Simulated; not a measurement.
```yaml
crystal:
  periodic: [false, false, false]
  atoms:
    - {symbol: N, position_ang: [0.065900, 1.751160, -1.502672]}
    - {symbol: C, position_ang: [-0.423291, 1.056278, -0.549672]}
    - {symbol: Al, position_ang: [0.642699, -0.526166, -0.041894]}
    - {symbol: N, position_ang: [0.029084, -1.553544, 1.260355]}
    - {symbol: H, position_ang: [-0.519262, 2.560307, -1.733335]}
    - {symbol: H, position_ang: [-1.374257, 1.353008, -0.073579]}
    - {symbol: H, position_ang: [2.002899, -0.901406, -0.747336]}
    - {symbol: H, position_ang: [0.489825, -2.383360, 1.598240]}
    - {symbol: H, position_ang: [-0.824897, -1.402577, 1.772691]}
basis:
  gaussian: {orbitals: "6-31G*"}
magnetization: {spin_polarized: true, initial_magnetization: 8}
hamiltonian: {xc: {name: BLYP}}
accuracy: high
output: {forces: true}
```

```sh
$ dft run in.yaml --threads 2 --pin off --events-out ev --progress --plain --max-ram 4352MiB
```

It prints (some lines left out):

```
Functional definition: BLYP
1667 factors; integrals over basis functions are off by at most 1.4e-8 eV
mean field evaluation 1: about -10663.9354 eV, gradient 3.7e1 eV
mean field evaluation 2: about -10648.8910 eV, gradient 5.8e1 eV
mean field evaluation 4: about -10669.7061 eV, gradient 9.5e0 eV
mean field evaluation 8: about -10670.3902 eV, gradient 3.0e-1 eV
mean field evaluation 16: about -10670.3852 eV, gradient 5.7e-4 eV
mean field -10670.38515287 eV, -392.1294217211 hartree, gradient 2.1e-8 eV, S^2 20.005659; 6 other end points of the search recorded, 0 dependent functions left out
reference -10670.38520992 eV, -392.1294238177 hartree; 23, 15 occupied and 51, 59 virtual orbitals, 1667 factors
Total energy: -10670.38520992 eV, -392.1294238177 hartree
Atom 0 at     0.065900     1.751160    -1.502672 Å, force     4.075351     3.790296    -6.270528 eV/Å
Atom 1 at    -0.423291     1.056278    -0.549672 Å, force    -4.353370    -4.114963     6.747771 eV/Å
Atom 2 at     0.642699    -0.526166    -0.041894 Å, force     0.045719     2.289165    -1.912539 eV/Å
Atom 3 at     0.029084    -1.553544     1.260355 Å, force    -0.920130    -1.815606     2.178414 eV/Å
Atom 4 at    -0.519262     2.560307    -1.733335 Å, force    -0.799755     2.250618    -1.271060 eV/Å
Atom 5 at    -1.374257     1.353008    -0.073579 Å, force    -0.929374     0.349612     0.415930 eV/Å
Atom 6 at     2.002899    -0.901406    -0.747336 Å, force     3.920351    -1.505020    -1.684314 eV/Å
Atom 7 at     0.489825    -2.383360     1.598240 Å, force     1.219489    -1.830897     0.593449 eV/Å
Atom 8 at    -0.824897    -1.402577     1.772691 Å, force    -2.258280     0.586795     1.202877 eV/Å
Dipole moment:    -0.349445     0.140754     0.142044 e Å
```

Problem. Something in this input is off. What?

Solution. The spin is set far too high for this molecule. The calculation finished and met its thresholds. The result belongs to that input, not to the molecule as meant.
